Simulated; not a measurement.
Consider the ligand exchange at the Si–Se bond: `[SiH3]C[Se][SiH3]` + `C[SiH2]O` → `C[SiH2]O[SiH3]` + `[SiH3]C[SeH]`.

Computed with an electronic-structure code on PBE0-D4/def2-TZVP structures; ΔE is electronic, products minus reactants. CCSD(T)/CBS adds triple-zeta CCSD(T) − MP2 to the extrapolated MP2 energy (def2 sets, frozen cores). This one scheme is used for every species. DFT in def2-TZVPP. For Se outer-core shells are correlated without core-valence functions, which leaves a few kJ/mol of doubt a bond. Scalar relativity is left out up to krypton. Each species was taken in one conformer, which may not be the lowest.

(1) Is it downhill or uphill in electronic energy at CCSD(T)/CBS, and by how much? (An estimate is asked.)

(2) What do these levels give: PBE0, SCS-MP2/def2-TZVPP, CCSD/def2-TZVPP, HF/def2-QZVPP, SCS-MP2/def2-QZVPP, MP2/CBS(def2)? (Best estimate.)

Largest T1 diagnostic among the species: 0.011.

Results:

(1) The calculation gave: Downhill: ΔE = -46.8 kJ/mol.

(2) Computed: PBE0 -39.7, SCS-MP2/def2-TZVPP -55.2, CCSD/def2-TZVPP -55.2, HF/def2-QZVPP -75.2, SCS-MP2/def2-QZVPP -53.8, MP2/CBS(def2) -43.7 kJ/mol.

In def2-TZVPP, CCSD(T) changes the Hartree–Fock value by +21.7 kJ/mol (the triples alone add +4.1 kJ/mol) and MP2 changes it by +24.7 kJ/mol. From PBE to PBE0 (25 % exact exchange), in def2-TZVPP and without D4, ΔE moves by −5.2 kJ/mol. The D4 term adds +4.6 kJ/mol with B3LYP and +2.5 kJ/mol with PBE0; it sums over pairs of atoms, weighted by their polarisabilities, and B3LYP, whose exchange is more repulsive, gets the larger term.

B3LYP here is the variant with VWN-RPA as its local correlation; programs differ in this.

Wall-clock times of runs on species here (9 to 12 atoms): PBE0-D4/def2-TZVPP single point (4 runs), 2.6 to 6.5 s each on 2 to 4 threads; MP2/def2-QZVPP single point (2 runs), 27 to 32 s each on 2 to 4 threads; PBE0-D4/def2-TZVP relaxation (4 runs), 23 to 47 s each on 2 to 4 threads; PBE0-D4/def2-TZVP vibrational analysis (3 runs), 2.1 to 6.1 min each on 2 threads. They ran on AMD EPYC 7B13 or Arm Neoverse V1 (where recorded). Some hosts were shared, and the program was a development build.
